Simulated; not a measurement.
Initial-state core-level shifts of neutral francium when its valence configuration changes from [Rn] 7s1. All-electron calculation, scalar-relativistic Kohn-Sham, PBE, spin-polarised, spherical densities, finite nucleus; open shells are filled with parallel spins first (spin-orbit coupling, left out, can overturn this in heavy ions); Fermi nuclear charge, rms radius 5.6951 fm. Program: a radial shooting solver on a logarithmic mesh with Libxc functionals. Shifts are changes of the shell-averaged eigenvalues in eV (positive: less bound); the change of the density at the nucleus, which sets a Mossbauer isomer shift, is in e/bohr^3, on a base of 4.459e+06.

| valence | 1s | 4s | 4p | 4d | density at nucleus |
|---|---|---|---|---|---|
| 7p1 | -1.486 | -1.488 | -1.488 | -1.488 | -52.1 |
| 6d1 | -0.601 | -0.586 | -0.586 | -0.585 | -52.6 |

Cost: 3 timed runs behind this took 0.3 to 0.35 s of wall time each, on one thread (processor not recorded).
